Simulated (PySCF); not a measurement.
CH5B3F3N3

CH5B3F3N3 is a molecule, neutral, singlet. The structure, one conformer, was relaxed in the gas phase by PBE0-D3(BJ)/def2-SVP. No frequency run checks that it is a minimum.

SMILES: FC(F)(F)N1BNBNB1

```csv
atom,x (Å),y (Å),z (Å)
B1,-0.168,0.812,-0.971
N2,1.247,0.874,-1.064
B3,2.128,0.158,-0.201
N4,1.522,-0.663,0.796
B5,0.119,-0.782,0.956
N6,-0.734,-0.014,0.072
C7,-2.132,-0.165,0.220
F8,-2.498,-0.077,1.501
F9,-2.808,0.762,-0.450
F10,-2.547,-1.358,-0.220
H11,-0.869,1.419,-1.735
H12,1.645,1.457,-1.788
H13,3.327,0.239,-0.310
H14,2.117,-1.193,1.419
H15,-0.362,-1.498,1.795
```

Shieldings: GIAO PBE0/pcSseg-1. Shifts are against computed references at the same level: C TMS (σ 184.4 ppm), H TMS (σ 31.27 ppm). Core levels by delta-SCF with SCAN, pcX-2 on the ionised atom and pcseg-1 elsewhere, spin-free X2C; from the vacuum level, for chosen atoms.

Give the shieldings and core levels atom by atom.


```tsv
atoms	bonded to	σ (ppm)	δ (ppm)	core level (eV)
B1	2 N + 1 H	73.1	-	1s 196.44
N2	2 B + 1 H	120.6	-	1s 405.19
B3	2 N + 1 H	72.5	-	-
N4	2 B + 1 H	119.7	-	-
B5	2 N + 1 H	71.9	-	1s 196.47
N6	2 B + 1 C	90.0	-	1s 405.64
C7	3 F + 1 N	54.8	129.6	1s 298.99
F8	1 C	237.4	-	-
F9	1 C	255.0	-	-
F10	1 C	228.3	-	-
H11	1 B	26.14	5.13	-
H12	1 N	25.44	5.82	-
H13	1 B	26.46	4.81	-
H14	1 N	25.39	5.88	-
H15	1 B	26.14	5.13	-
```

Values are those of this one static structure; atoms that internal rotation interchanges would show their mean in an NMR spectrum.

The core-hole states of B1, B5 are spin-contaminated (⟨S²⟩ 0.81, 0.81 against 0.75 for a pure doublet), so those values and differences from them are less sure.

Which of N2, N6 holds its core electrons tightest, and by how much against the loosest?

N6 (bonded to 2 B + 1 C), by 0.45 eV over N2 (bonded to 2 B + 1 H).

By CAM-B3LYP/def2-SVPD (TDDFT singlets, Tamm-Dancoff triplets, ionisation by delta-SCF), where does absorption start, and what does vertical ionisation take?

The lowest singlet lies at 6.97 eV (f 0.013), the strongest of the first 6 at 8.08 eV (f 0.380), the lowest triplet at 6.56 eV; vertical ionisation takes 10.90 eV.
